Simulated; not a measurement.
The numbers below are computed, except where a source is named.
All-electron atom: No4+ in [Rn] 5f12.

Code: a radial shooting solver on a logarithmic mesh with Libxc functionals. Model: Dirac Kohn-Sham, PBE, spin-unpolarised, spherical densities, point nucleus; open shells are shared between the two j in proportion to 2j + 1.

Energy parts (eV):
total: -1001614.40
kinetic: 1320687.90
electron-nucleus: -2669397.01
Hartree: 362943.31
exchange-correlation: -15848.60

Orbitals (lengths in bohr, moments of r in powers of bohr; r(max) is where P^2 peaks):
orbital,occ.,eigenvalue (eV),r(max)
1s1/2,2,-150049.1,0.006594
2s1/2,2,-29226.46,0.04101
2p1/2,2,-28250.20,0.02829
2p3/2,4,-21750.47,0.03864
3s1/2,2,-7643.444,0.1167
3p1/2,2,-7204.491,0.1073
3p3/2,4,-5666.442,0.1276
3d3/2,4,-5010.417,0.09731
3d5/2,6,-4720.481,0.1025
4s1/2,2,-2092.765,0.2587
4p1/2,2,-1890.114,0.2539
4p3/2,4,-1468.821,0.2920
4d3/2,4,-1159.303,0.2784
4d5/2,6,-1085.623,0.2888
4f5/2,6,-677.8061,0.2400
4f7/2,8,-657.0941,0.2445
5s1/2,2,-521.6924,0.5240
5p1/2,2,-437.4595,0.5341
5p3/2,4,-326.3118,0.6091
5d3/2,4,-205.5174,0.6416
5d5/2,6,-189.1628,0.6646
6s1/2,2,-110.1865,1.087
6p1/2,2,-84.0839,1.169
6p3/2,4,-65.1723,1.371
5f5/2,5.14286,-54.9414,0.7690
5f7/2,6.85714,-52.3525,0.7848

The highest occupied level is 5f7/2 at -52.353 eV. The density falls to 0.001 e/bohr^3 at r = 3.12 bohr.

Run time: the calculation behind this took 0.28 s of wall time on one thread (processor not recorded).
